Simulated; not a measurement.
Relaxation path of [H6NSi2]− (intended: bonds 6 H–Si, 2 N–Si) (every atom displaced at random, sigma 0.40 A). Method: PBE0/def2-TZVPD, restricted.

```xyz
9

Si     1.3487     0.1450    -0.2421
N     -0.1553    -0.7779    -0.4667
Si    -1.4731     0.1033     0.7312
H      2.7011    -0.9283    -0.8790
H      1.7078     1.5772     0.3195
H      2.5625    -1.7312     1.5804
H     -2.4087    -0.2492     0.9601
H     -1.7349     0.1744    -1.4346
H     -2.5480     1.6867    -0.5687
```
Charge -1, spin multiplicity 1.

Energy above the end point at the optimiser's evaluations (trial steps that it rejected included):

```
evaluation | kcal/mol
        1 | ############################## 348.29
        3 | ############## 157.85
        6 | ## 22.46
        8 |  0.40
       10 |  0.06
       12 |  0.04
       15 |  0.02
       17 |  0.03
       19 |  0.01
       21 |  0.00
       24 |  0.00
       26 |  0.00
```

Distances along the way (Å):

```json
[
 {"evaluation": "1", "Si1–H6": "2.88", "Si3–H9": "2.31", "Si3–H8": "2.18"},
 {"evaluation": "6", "Si1–H6": "1.65", "Si3–H9": "1.53", "Si3–H8": "1.43"},
 {"evaluation": "11", "Si1–H6": "1.52", "Si3–H9": "1.52", "Si3–H8": "1.51"},
 {"evaluation": "16", "Si1–H6": "1.52", "Si3–H9": "1.52", "Si3–H8": "1.51"},
 {"evaluation": "21", "Si1–H6": "1.52", "Si3–H9": "1.52", "Si3–H8": "1.51"},
 {"evaluation": "26", "Si1–H6": "1.52", "Si3–H9": "1.52", "Si3–H8": "1.51"}
]
```

Outcome: the intended bonds are there; minimum (very nearly C2v).
